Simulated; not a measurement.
Reactions of CH$_{7}$AlSi$_{2}$, SMILES `[CH3][Al]1[SiH2][SiH2]1`.

Computed with an electronic-structure code on PBE0-D4/def2-TZVP structures; ΔE is electronic, products minus reactants. CBS: MP2 limit from def2 TZ/QZ plus the TZ coupled-cluster correction, frozen cores. This one scheme is used for every species, atoms too. Functionals use def2-TZVPP. Open shells (•) are unrestricted, without spin–orbit coupling. Spin–orbit coupling would lower the free atoms: a little for Al, C, Si. One conformer a species, not always the lowest.

| reaction | CCSD(T)/CBS(def2) (kcal/mol) |
| --- | --- |
| `[CH3][Al]1[SiH2][SiH2]1` → `[AlH2][SiH]1C[SiH2]1` | -1.3 |
| `[CH3][Al]1[SiH2][SiH2]1` → `[SiH3][Al]1[CH2][SiH2]1` | ? |
| `[CH3][Al]1[SiH2][SiH2]1` → `[SiH3][SiH]1[CH2][AlH]1` | 9.3 |
| `[CH3][Al]1[SiH2][SiH2]1` + `[SiH3][CH2][AlH][Cl]` → `[Cl][AlH][Al]1[SiH2][SiH2]1` + `CC[SiH3]` | ? |
| `[CH3][Al]1[SiH2][SiH2]1` → Al• + C• + 7 H• + 2 Si• | 796.9 |
| `[CH3][Al]1[SiH2][SiH2]1` → `C[SiH]1[AlH][SiH2]1` | 2.4 |
| `[CH3][Al]1[SiH2][SiH2]1` + `[AlH2][Cl]` → `[Cl][AlH][Al]1[SiH2][SiH2]1` + CH₄ | -7.4 |

Fill in the missing values. (Best estimate.)

The calculation gave: `[CH3][Al]1[SiH2][SiH2]1` → `[SiH3][Al]1[CH2][SiH2]1`: +9.1 kcal/mol; `[CH3][Al]1[SiH2][SiH2]1` + `[SiH3][CH2][AlH][Cl]` → `[Cl][AlH][Al]1[SiH2][SiH2]1` + `CC[SiH3]`: +11.1 kcal/mol.

Largest T1 diagnostic: 0.018, for Al•.

Wall-clock times of runs on species here (4 to 11 atoms): PBE0-D4/def2-TZVPP single point (10 runs), 0.25 to 9 s each; CCSD(T)/def2-TZVPP single point (10 runs), 0.55 s to 9.8 min each. They ran on 2 to 4 threads of various AMD EPYC, Arm Neoverse and Intel Xeon processors (where recorded). Some hosts were shared with other jobs. The program was a development build.
